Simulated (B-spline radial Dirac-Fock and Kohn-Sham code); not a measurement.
## Binding energies of Ra²¹⁺

System: the Ra²¹⁺ ion, configuration [Kr] 4d10 4f14 5s2 5p5; nuclear rms radius 5.7211 fm (A = 226).

Input file task.json (cfg lists n, l and occupation; rrms is the nuclear radius in fm):

```json
{"items": [{
  "Z": 88,
  "q": 21,
  "cfg": [[1, 0, 2], [2, 0, 2], [2, 1, 6], [3, 0, 2], [3, 1, 6], [3, 2, 10], [4, 0, 2], [4, 1, 6], [4, 2, 10], [4, 3, 14], [5, 0, 2], [5, 1, 5]],
  "A": 226,
  "rrms": 5.7211,
  "do": ["binding"]
}]}
```

Run with: `python xray_run.py task.json out`

Level of theory: Dirac-Fock energy differences between relaxed states, corrected for Breit and QED terms; an atomic code on a B-spline grid. Correlation and solid-state effects are left out. Energies are counted from the vacuum level. Subshells whose hole state is unreliable or did not converge are left out.

All terms are in eV, carry their sign (relaxation lowers the binding energy) and add up to the binding energy; ⟨r⟩ is the mean radius of the orbital in the initial state.

```
subshell  −ε (Koopmans)  relaxation    Gaunt  retardation      QED  binding energy  ⟨r⟩ (bohr)
      1s       105137.8      -89.00  -455.13        43.61  -218.74        104418.5       0.015
      2s        19878.4      -49.13   -54.09         4.12   -35.17         19744.1       0.060
   2p1/2        19129.6      -54.52   -91.50         9.04    -2.03         18990.6       0.049
   2p3/2        16049.4      -49.35   -59.33        13.73    -4.35         15950.1       0.059
      3s         5365.3      -23.72   -10.63         0.80    -8.28          5323.5       0.157
   3p1/2         5027.3      -25.12   -18.06         1.51    -0.71          4984.9       0.148
   3p3/2         4317.1      -22.36   -11.32         2.76    -1.15          4285.1       0.165
   3d3/2         3778.2      -25.72    -8.18         0.81     0.60          3745.7       0.143
   3d5/2         3632.0      -24.79    -5.76         0.88     0.22          3602.6       0.148
      4s         1706.5       -6.58    -2.55         0.21    -2.17          1695.5       0.342
   4p1/2         1554.8       -6.68    -4.30         0.37    -0.14          1544.0       0.342
   4d3/2         1125.2       -5.69    -1.47         0.14     0.17          1118.3       0.374
   4d5/2         1090.4       -5.31    -0.90         0.16     0.08          1084.4       0.384
   4f5/2          770.5       -5.89    -0.09        -0.04     0.15           764.6       0.375
   4f7/2          761.8       -5.68     0.17        -0.04     0.12           756.4       0.380
      5s          693.6       -0.71    -0.71         0.06    -0.59           691.7       0.695
      5p          597.3       -0.60    -0.82         0.16    -0.05           596.0       0.772
```

For the deepest level, K (1s), the Breit terms make up -0.394 % of the binding energy, QED -0.209 % and orbital relaxation -0.085 %.

Spin-orbit splittings: 2p 3040.5 eV, 3p 699.8 eV, 3d 143.1 eV, 4d 33.91 eV, 4f 8.23 eV.

Going to the tabulated ground configuration of the next ion removes an electron from O2,3 (5p), computed at 596.0 eV. NIST lists 600 ± 30 eV as the ionisation energy of this species (theoretical), +4.01 eV from the computed value, within the stated uncertainty.
